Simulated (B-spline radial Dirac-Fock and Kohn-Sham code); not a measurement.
## Magnetic form factor of the 6d shell of Ac

System: the Ac atom, configuration [Rn] 6d1 7s2.

Input of the calculation (task.json; shells as n, l, electrons):

```json
{"items": [{
  "Z": 89,
  "q": 0,
  "cfg": [[1, 0, 2], [2, 0, 2], [2, 1, 6], [3, 0, 2], [3, 1, 6], [3, 2, 10], [4, 0, 2], [4, 1, 6], [4, 2, 10], [4, 3, 14], [5, 0, 2], [5, 1, 6], [5, 2, 10], [6, 0, 2], [6, 1, 6], [6, 2, 1], [7, 0, 2]],
  "A": 227,
  "rrms": 5.6697,
  "do": ["scatter"],
  "s": [0.0, 0.05, 0.1, 0.15, 0.2, 0.25, 0.3, 0.35, 0.4, 0.45, 0.5, 0.6, 0.7, 0.8, 0.9, 1.0, 1.1, 1.2, 1.4, 1.6, 1.8, 2.0, 2.5, 3.0, 3.5, 4.0, 5.0, 6.0],
  "pz": [0, 0.1, 0.2, 0.3, 0.4, 0.5, 0.6, 0.8, 1.0, 1.2, 1.4, 1.6, 1.8, 2.0, 2.5, 3.0, 4.0, 5.0, 7.0, 10.0, 15.0, 20.0, 30.0, 40.0, 60.0, 100.0],
  "hv_scatter": [1000, 2000, 5000, 8047.8, 10000, 17479.3, 20000, 30000, 50000, 100000, 200000, 500000, 1000000]
}]}
```

Run with: `python xray_run.py task.json out`

The computed values come from a radial atomic solver: configuration-average Dirac-Fock orbitals. ⟨j_K⟩ is the integral of the 6d radial density with the spherical Bessel function j_K(4πsr), s = sin θ/λ.

```tsv
s (Å⁻¹)	⟨j0⟩	⟨j2⟩	⟨j4⟩
0	1.0000	0.0000	0.0000
0.05	0.7680	0.0871	0.0041
0.1	0.3546	0.2012	0.0359
0.15	0.0837	0.2112	0.0822
0.2	-0.0197	0.1537	0.1078
0.25	-0.0345	0.0875	0.1064
0.3	-0.0193	0.0384	0.0883
0.35	-0.0013	0.0098	0.0646
0.4	0.0105	-0.0030	0.0424
0.45	0.0154	-0.0061	0.0247
0.5	0.0154	-0.0043	0.0122
0.6	0.0087	0.0028	0.0001
0.7	0.0020	0.0071	-0.0016
0.8	-0.0015	0.0075	0.0005
0.9	-0.0021	0.0057	0.0029
1	-0.0011	0.0033	0.0043
1.1	0.0002	0.0014	0.0046
1.2	0.0013	0.0001	0.0041
1.4	0.0022	-0.0006	0.0022
1.6	0.0017	0.0000	0.0006
```

Radial moments of the shell: ⟨r²⟩ = 14.52, ⟨r⁴⟩ = 392.5, ⟨r⁶⟩ = 18240 in powers of bohr.
